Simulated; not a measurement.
Exchange energies: the exact (Fock) value of the Kohn-Sham orbitals and density-functional approximations, as 100 (|E| - |E exact|)/|E exact|, negative where the magnitude is too small. Species: Fr+ [Rn]; O4+ [He] 2s2; C2+ [He] 2s2; Fe3+ [Ar] 3d5; Rh4+ [Kr] 4d5. Calculated with a radial shooting solver on a logarithmic mesh with Libxc functionals: non-relativistic Kohn-Sham, PBE, spin-polarised, spherical densities, point nucleus. Every spin shell is full or empty, so the densities are truly spherical. Functionals are evaluated on that one density, not self-consistently.

exact (hartree): Fr+ -394.255; O4+ -5.94578; C2+ -4.30517; Fe3+ -53.6410; Rh4+ -132.618
LDA: Fr+ -3.71; O4+ -12.69; C2+ -12.83; Fe3+ -6.53; Rh4+ -5.15
B88: Fr+ +0.02; O4+ -0.13; C2+ -0.15; Fe3+ +0.06; Rh4+ -0.02
RPBE: Fr+ -0.27; O4+ +0.60; C2+ +0.62; Fe3+ -0.07; Rh4+ -0.26
WC: Fr+ -0.64; O4+ -2.97; C2+ -3.01; Fe3+ -1.20; Rh4+ -0.96
SOGGA: Fr+ -1.79; O4+ -5.35; C2+ -5.41; Fe3+ -2.94; Rh4+ -2.43
G96: Fr+ +0.43; O4+ -0.11; C2+ -0.14; Fe3+ +0.26; Rh4+ +0.29
TPSS: Fr+ -0.49; O4+ +0.52; C2+ +0.51; Fe3+ +0.08; Rh4+ -0.28
revTPSS: Fr+ -0.94; O4+ +0.31; C2+ +0.30; Fe3+ -0.65; Rh4+ -0.93
SCAN: Fr+ +0.01; O4+ -0.36; C2+ -0.31; Fe3+ +0.28; Rh4+ +0.18

Cost: 5 timed runs behind this took 0.13 to 0.46 s of wall time each (median 0.24 s), on one thread (processor not recorded).
